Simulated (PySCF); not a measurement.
All values below come from PBE-D3(BJ)/def2-TZVP // PBE-D3(BJ)/def2-SVP (PySCF). Gas-phase values, no solvent. Excitations are Tamm–Dancoff values on a coarser integration grid. The basis has no diffuse functions, so Rydberg states are missing or too high.

Reference species (SMILES): `C#Cc1c([SiH3])ccc2ccsc12` (neutral, multiplicity 1).

HOMO–LUMO gap: 3.11 eV
S1–T1 gap (TDA): 0.96 eV
HOMO: -5.54 eV

After one change: the HOMO–LUMO gap decreases by 0.05 eV; the S1–T1 gap (TDA) rises by 0.14 eV; the HOMO goes up by 0.07 eV.

Which change was made? The new species is one of these.
A. `C#Cc1cc2ccsc2cc1[SiH3]`
B. `C#Cc1c([SiH3])sc2ccccc12`
C. `C#Cc1cc([SiH3])c2sccc2c1`

B, `C#Cc1c([SiH3])sc2ccccc12`
